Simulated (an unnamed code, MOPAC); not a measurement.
Species: CH7OSi2, net charge 0, doublet state. SMILES: [CH2][SiH2]O[SiH3]

Atoms: C1, Si2, O3, Si4, H5, H6, H7, H8, H9, H10, H11. Bonds: C1-Si2, C1-H5, C1-H6, Si2-O3, Si2-H7, Si2-H8, O3-Si4, Si4-H9, Si4-H10, Si4-H11.

Bond lengths (Å) and angles (degrees) optimised at AM1 with MOPAC; PM7 with MOPAC; HF/STO-3G with the unnamed code; HF/3-21G with the unnamed code; HF/6-31G* with the unnamed code; B3LYP/LANL2DZ with the unnamed code, each started from the B3LYP-D3(BJ)/def2-TZVP structure (unnamed code) of the last column. A row stands for all coordinates that are equal there; 13 of 21 kinds are shown. 6-31G* holds six Cartesian d functions. At PM7 the structure is a saddle point. At HF/6-31G* the structure is a saddle point. No wavenumbers were computed at HF/STO-3G, B3LYP/LANL2DZ, so these may be saddle points.

| coordinate | AM1 | PM7 | HF/STO-3G | HF/3-21G | HF/6-31G* | B3LYP/LANL2DZ | B3LYP-D3(BJ)/def2-TZVP |
|---|---|---|---|---|---|---|---|
| C1-Si2 | 1.738 | 1.807 | 1.837 | 1.882 | 1.852 | 1.857 | 1.833 |
| C1-H5 | 1.093 | 1.078 | 1.080 | 1.077 | 1.078 | 1.091 | 1.085 |
| C1-H6 | 1.094 | 1.080 | 1.080 | 1.077 | 1.078 | 1.090 | 1.084 |
| Si2-O3 | 1.725 | 1.588 | 1.656 | 1.649 | 1.633 | 1.667 | 1.639 |
| Si2-H7 | 1.458 | 1.461 | 1.428 | 1.486 | 1.477 | 1.492 | 1.486 |
| O3-Si4 | 1.719 | 1.586 | 1.657 | 1.648 | 1.628 | 1.665 | 1.635 |
| Si4-H9 | 1.456 | 1.459 | 1.426 | 1.486 | 1.475 | 1.487 | 1.482 |
| Si4-H11 | 1.455 | 1.459 | 1.422 | 1.486 | 1.473 | 1.487 | 1.479 |
| C1-Si2-O3 | 109.9 | 111.9 | 108.3 | 113.2 | 109.0 | 110.5 | 108.9 |
| Si2-O3-Si4 | 160.4 | 178.5 | 124.5 | 179.5 | 159.7 | 177.4 | 148.6 |
| Si2-C1-H5 | 123.8 | 124.3 | 122.4 | 122.5 | 122.6 | 122.1 | 122.4 |
| Si2-C1-H6 | 122.6 | 121.1 | 122.7 | 122.5 | 122.5 | 122.3 | 122.6 |
| C1-Si2-H7 | 110.3 | 107.8 | 110.2 | 108.0 | 110.6 | 110.4 | 110.7 |

Mean signed difference of all 10 bond lengths from B3LYP-D3(BJ)/def2-TZVP: AM1 -0.004 Å, PM7 -0.025 Å, HF/STO-3G -0.025 Å, HF/3-21G 0.007 Å, HF/6-31G* -0.005 Å, B3LYP/LANL2DZ 0.013 Å.
